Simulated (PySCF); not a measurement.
H2AlO2 (SMILES [OH][Al][OH]), doublet, at a GFN2-xTB geometry (such geometries of metal compounds can be far from the true shape) (the spin is typed, not shown lowest).

The PySCF input:
```python
from pyscf import gto, scf, dft

mol = gto.M(
    atom='''
Al    0.003538   -0.259453   -0.046329
O     1.198065    0.358643   -1.018353
H     1.869873    0.760158   -1.556063
O    -1.202305   -0.047685    1.073878
H    -1.881945    0.125060    1.714130
''',
    basis='6-31g**',
    charge=0,
    spin=1,
    verbose=3,
)

mf = dft.UKS(mol)
mf.xc = 'b3lyp'
mf.grids.atom_grid = (99, 590)
mf.grids.prune = None
mf.kernel()
```

Task: What does this run give for the total energy, number of basis functions?

Result: 
```json
{
 "total_energy": "-394.115946 Ha",
 "number_of_basis_functions": "56"
}
```

These values belong to the state on which the SCF converged, which isn't shown to be the lowest.

Task: Roughly what does it cost on one core?

Result: around 15 core-seconds (rough).
